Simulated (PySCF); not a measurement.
Ligands exchanged one at a time, Sn SiH3-C2H5. Gas-phase values, no solvent. One relaxed conformer stands for each flexible species; it need not be the lowest. Strings in code marks are SMILES.

Computed with PBE-D3(BJ)/def2-TZVP // PBE0-D3(BJ)/def2-SVP run with PySCF. All candidates: neutral, multiplicity 1. Excitations are Tamm–Dancoff values on a coarser integration grid. The basis has no diffuse functions, so Rydberg states are missing or too high.

- LUMO: -1.32 eV
- S1 excitation (TDA): 5.49 eV
- HOMO: -6.63 eV

Problem. Say which member has these values.
A. `[SiH3][Sn]([SiH3])([SiH3])[SiH3]`
B. `C[CH2][Sn]([CH2]C)([CH2]C)[CH2]C`
C. `C[CH2][Sn]([SiH3])([SiH3])[CH2]C` (C–C–Sn–Si torsion 63°, Si–Sn–C–C torsion -56°)
D. `C[CH2][Sn]([SiH3])([SiH3])[SiH3]` (C–C–Sn–Si torsion 58°)

Solution. A, `[SiH3][Sn]([SiH3])([SiH3])[SiH3]`. The others give `C[CH2][Sn]([SiH3])([SiH3])[SiH3]` (C–C–Sn–Si torsion 58°): -1.22 eV, 5.41 eV, -6.43 eV; `C[CH2][Sn]([CH2]C)([CH2]C)[CH2]C`: -0.21 eV, 5.78 eV, -5.87 eV; `C[CH2][Sn]([SiH3])([SiH3])[CH2]C` (C–C–Sn–Si torsion 63°, Si–Sn–C–C torsion -56°): -0.94 eV, 5.37 eV, -6.23 eV
